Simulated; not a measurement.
AlCl2 (SMILES [Cl][Al][Cl]), doublet, geometry from GFN2-xTB (such geometries of metal compounds can be far from the true shape).

Input for the program:
Input:
```yaml
crystal:
  periodic: [false, false, false]
  atoms:
    - {symbol: Al, position_ang: [0.00160221, 0.63542259, 0.02351302]}
    - {symbol: Cl, position_ang: [1.85128917, -0.24859337, 0.01717242]}
    - {symbol: Cl, position_ang: [-1.85251440, -0.23731802, -0.03515296]}
basis:
  gaussian:
    orbitals: def2-TZVP
magnetization: {spin_polarized: true, initial_magnetization: 1}
correlation: {method: mp2}
accuracy: high
```

Problem. What does this run give for the SCF-reference <S^2>, number of basis functions, total energy, MP2 correlation energy?

Solution. 
| Quantity | Result |
|---|---|
| SCF-reference <S^2> | 0.753 |
| number of basis functions | 111 |
| total energy | -1161.4848 Eh |
| MP2 correlation energy | -0.4165 Eh |
